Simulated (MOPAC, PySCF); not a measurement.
C2H4N2, SMILES `[H]/N=C\N=C` (C–N–C–N torsion 67°), neutral singlet in the gas phase. 

Cartesian coordinates (Å):
SMILES: N(/[H])=C/N=C
```xyz
8

C      1.3763     0.0977    -0.1293
N      0.4497    -0.5906    -0.6459
C     -0.8497    -0.5303    -0.1384
N     -1.6424     0.4612    -0.1634
H      1.2303     0.7223     0.7610
H      2.3688     0.0736    -0.5774
H     -1.2123    -1.4943     0.2267
H     -1.1750     1.2775    -0.5691
```
Charge 0, multiplicity 1.

All levels are single points at this geometry (r2SCAN-D4/def2-TZVP); Pople sets use spherical d functions. Orbital energies aren't observables, and empty levels follow the basis.

B3LYP/6-311+G** in PySCF gives HOMO (eV) = -7.41.

**Question.** Estimate the HOMO (eV) from each of these levels: r2SCAN-D4/def2-TZVP in PySCF; B3LYP/3-21G in PySCF; M06-2X/6-31G* in PySCF; PBE/6-31G* in PySCF; SVWN5/6-31G* in PySCF; HF/3-21G in PySCF; PM3 in MOPAC; PM7 in MOPAC.

**Answer.** 
```csv
level,HOMO (eV)
r2SCAN-D4/def2-TZVP in PySCF,-6.41
B3LYP/3-21G in PySCF,-6.66
M06-2X/6-31G* in PySCF,-8.72
PBE/6-31G* in PySCF,-5.76
SVWN5/6-31G* in PySCF,-5.85
HF/3-21G in PySCF,-10.61
PM3 in MOPAC,-10.14
PM7 in MOPAC,-10.35
```
